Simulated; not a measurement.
Geometry optimisation, DFT PBEsol, scalar-relativistic, plane waves, PAW.

input.yaml

```yaml
crystal:
  lattice:
    - [7.67918, 0.0, 0.0]
    - [0.0, 7.67918, 0.0]
    - [0.0, 0.0, 19.2555]
  atoms:
    - { symbol: H, position: [0.40939201, 0.0, 0.05193321] }
    - { symbol: H, position: [0.09060797, 0.0, 0.05193321] }
    - { symbol: H, position: [0.90939198, 0.0, 0.05193321] }
    - { symbol: H, position: [0.59060795, 0.0, 0.05193321] }
    - { symbol: H, position: [0.40939201, 0.49999998, 0.05193321] }
    - { symbol: H, position: [0.09060797, 0.49999998, 0.05193321] }
    - { symbol: H, position: [0.90939198, 0.49999998, 0.05193321] }
    - { symbol: H, position: [0.59060795, 0.49999998, 0.05193321] }
    - { symbol: Si, position: [0.24999999, 0.0, 0.09688141] }
    - { symbol: Si, position: [0.74999997, 0.0, 0.09688141] }
    - { symbol: Si, position: [0.24999999, 0.49999998, 0.09688141] }
    - { symbol: Si, position: [0.74999997, 0.49999998, 0.09688141] }
    - { symbol: Si, position: [0.24999999, 0.24999999, 0.16738075] }
    - { symbol: Si, position: [0.74999997, 0.24999999, 0.16738075] }
    - { symbol: Si, position: [0.24999999, 0.74999997, 0.16738075] }
    - { symbol: Si, position: [0.74999997, 0.74999997, 0.16738075] }
    - { symbol: Si, position: [0.0, 0.24999999, 0.23788009] }
    - { symbol: Si, position: [0.49999998, 0.24999999, 0.23788009] }
    - { symbol: Si, position: [0.0, 0.74999997, 0.23788009] }
    - { symbol: Si, position: [0.49999998, 0.74999997, 0.23788009] }
    - { symbol: Si, position: [0.0, 0.0, 0.30837942] }
    - { symbol: Si, position: [0.49999998, 0.0, 0.30837942] }
    - { symbol: Si, position: [0.0, 0.49999998, 0.30837942] }
    - { symbol: Si, position: [0.49999998, 0.49999998, 0.30837942] }
    - { symbol: Si, position: [0.24999999, 0.09690689, 0.37680143] }
    - { symbol: Si, position: [0.74999997, 0.09690689, 0.37680143] }
    - { symbol: Si, position: [0.24999999, 0.40309309, 0.35810548] }
    - { symbol: Si, position: [0.74999997, 0.40309309, 0.35810548] }
    - { symbol: In, position: [-0.08333333, 0.63436434, 0.43081198], spin: 1.0 }
magnetization:
  spin_polarized: true
basis:
  ecutwfc: 420.0
kpoints:
  mp_grid: { grid: [2, 2, 1] }
hamiltonian:
  xc: pbesol
  pseudopotentials: { kind: paw, paw: { folder: soft_1 } }
scf:
  occupations: { method: gaussian, width: 0.05 }
  lower_state_search: "off"
relax:
  f_tol: 0.03
  max_steps: 60
  adjacent_minimum: "off"
  constraints: [{ sites: [0, 1, 2, 3, 4, 5, 6, 7, 8, 9, 10, 11] }]
output:
  write_density: true
  write_potential: true
  elf: true
  volumetric_format: npy
```

Command:

```bash
$ dft run input.yaml --threads 4 --pin off --max-ram 10240MiB --backend cpu --events-out ev --progress --plain --runs-dir out
```

**Question.** Where does it end, and by what steps?

**Answer.** It converged. Limits of this set-up: coarse k mesh, thin slab, slab without dipole correction, PAW files made for another functional. After 18 steps the energy has fallen by 1.510 eV; In29 moved furthest, 1.60 Å. Joined: Si26–In29 (3.92 → 2.56 Å).

```tsv
step	energy less start (eV)	largest force component (eV/Å)	accepted
0	0.0000	1.569	yes
1	-0.7810	0.489	yes
2	-0.8747	0.262	yes
3	-0.9646	0.292	yes
4	-1.0374	0.194	yes
5	-1.0913	0.158	yes
6	-1.1332	0.147	yes
7	-1.1965	0.229	yes
8	-1.2415	0.168	yes
9	-1.2554	0.282	yes
10	-1.2907	0.392	yes
11	-1.3903	0.670	yes
12	-1.4765	0.384	yes
13	-1.4102	1.263	no
14	-1.5044	0.172	yes
15	-1.4927	0.226	no
16	-1.5094	0.060	yes
17	-1.5099	0.034	yes
18	-1.5105	0.005	yes
```

```xyz
29
Lattice="7.6792 0.0000 0.0000 0.0000 7.6792 0.0000 0.0000 0.0000 19.2555" Properties=species:S:1:pos:R:3
H 3.144 0.000 1.000
H 0.696 0.000 1.000
H 6.983 0.000 1.000
H 4.535 0.000 1.000
H 3.144 3.840 1.000
H 0.696 3.840 1.000
H 6.983 3.840 1.000
H 4.535 3.840 1.000
Si 1.920 0.000 1.865
Si 5.759 0.000 1.865
Si 1.920 3.840 1.865
Si 5.759 3.840 1.865
Si 1.919 1.918 3.192
Si 5.759 1.922 3.124
Si 1.920 5.754 3.244
Si 5.759 5.763 3.270
Si -0.039 1.893 4.468
Si 3.877 1.894 4.469
Si 0.012 5.766 4.651
Si 3.827 5.766 4.652
Si -0.010 0.081 5.953
Si 3.850 0.082 5.953
Si -0.110 3.757 5.926
Si 3.947 3.758 5.927
Si 1.919 0.627 7.198
Si 5.759 0.563 7.331
Si 1.918 2.826 6.589
Si 5.758 3.198 7.412
In -1.920 5.745 7.903
```

The run took 8.4 min on 4 threads of Arm Neoverse V1 (shared host), peak memory 2.4 GiB.
